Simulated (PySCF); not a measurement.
An isoelectronic set: 99 electrons

CCSD(T) in PySCF with def2-SVPD on every atom (core potentials on Tl, Pb, Bi, At), for the lowest determinant that a PBE0 search found; no spin–orbit coupling. All have 99 electrons, 11 of them in the valence shells, and the same state, a doublet (π ↑). For ions De leads to the atom and ion picked by measured ionisation energies and electron affinities.

```tsv
species	difference of nuclear charges	Re (Å)	ωe (cm⁻¹)	k (mdyn/Å)	De (eV)	dissociates to
TlCl⁻	64	2.811	171	0.517	1.00	Tl + Cl⁻
AlAt⁻	72	2.969	161	0.363	n/a	Al + At⁻
PbCl	65	2.538	301	1.60	3.44	Pb + Cl
SiAt	71	2.590	314	1.43	2.57	Si + At
BiCl⁺	66	2.403	382	2.58	n/a	Bi⁺ + Cl
```

Problem. Which member of the whole set has the stiffest bond, and how does it compare with the softest?

Solution. BiCl⁺ with k = 2.58 mdyn/Å, 7.1 times that of AlAt⁻.

Correlated steps freeze 9 core orbitals. Correlated levels converge slowly with the basis: in double zeta they bind strong bonds too weakly, by up to about 1 eV, and carry superposition errors of some tenths. These are scalar-relativistic numbers at best; spin–orbit coupling would shift them, the dissociation energy most. For an ion De counts to the pair picked by the measured ionisation energies or electron affinities, which need not be the lowest pair at this level. States were picked by a PBE0 search and need not be the measured ground states.
